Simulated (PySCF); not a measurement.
C4H12Cl2Ga2, neutral, multiplicity 1. Atoms are numbered in the order given.

```xyz
20

Ga     1.6975     0.0000    -0.0015
Ga    -1.6975     0.0000    -0.0015
Cl     0.0000    -1.6934     0.0110
C      2.4454     0.0000     1.8035
H      3.0693     0.8924     1.9642
H      1.6360     0.0000     2.5472
H      3.0693    -0.8924     1.9642
C      2.4170     0.0000    -1.8181
H      3.0383     0.8924    -1.9887
H      3.0383    -0.8924    -1.9887
H      1.5962     0.0000    -2.5492
Cl     0.0000     1.6934     0.0110
C     -2.4454     0.0000     1.8035
H     -3.0693     0.8924     1.9642
H     -3.0693    -0.8924     1.9642
H     -1.6360     0.0000     2.5472
C     -2.4170     0.0000    -1.8181
H     -3.0383     0.8924    -1.9887
H     -1.5962     0.0000    -2.5492
H     -3.0383    -0.8924    -1.9887
```
Charge 0, spin multiplicity 1.

Geometry optimised at PBE0-D3(BJ)/def2-SVP. The isomer is the one that the SMILES or the coordinates give; other isomers of the formula were not compared.

Computed with TDA-CAM-B3LYP/def2-SVP (PySCF).

Vertical excitations. The molecule is in vacuum. State labels are in the subgroup C2v.

```
state  symmetry  energy (eV)  λ (nm)      f                                                              main pairs
-----  --------  -----------  ------  -----  ----------------------------------------------------------------------
S1           B2         7.04     176  0.000                                                          HOMO→LUMO 91 %
S2           A2         7.46     166  0.000                                      HOMO−1→LUMO 82 %, HOMO→LUMO+6 16 %
S3           B1         7.55     164  0.000                                                        HOMO→LUMO+2 78 %
S4           A1         7.78     159  0.209                  HOMO→LUMO+1 41 %, HOMO−1→LUMO+2 41 %, HOMO→LUMO+4 14 %
S5           A2         7.87     158  0.000                                                        HOMO−2→LUMO 94 %
S6           A1         7.92     157  0.292  HOMO→LUMO+1 37 %, HOMO→LUMO+4 36 %, HOMO−1→LUMO+2 9 %, HOMO−3→LUMO 9 %
T1           B2         6.79     182      0                                                          HOMO→LUMO 88 %
T2           A1         6.91     179      0                                    HOMO→LUMO+1 60 %, HOMO−1→LUMO+3 24 %
```
Triplets are in the Tamm–Dancoff approximation.
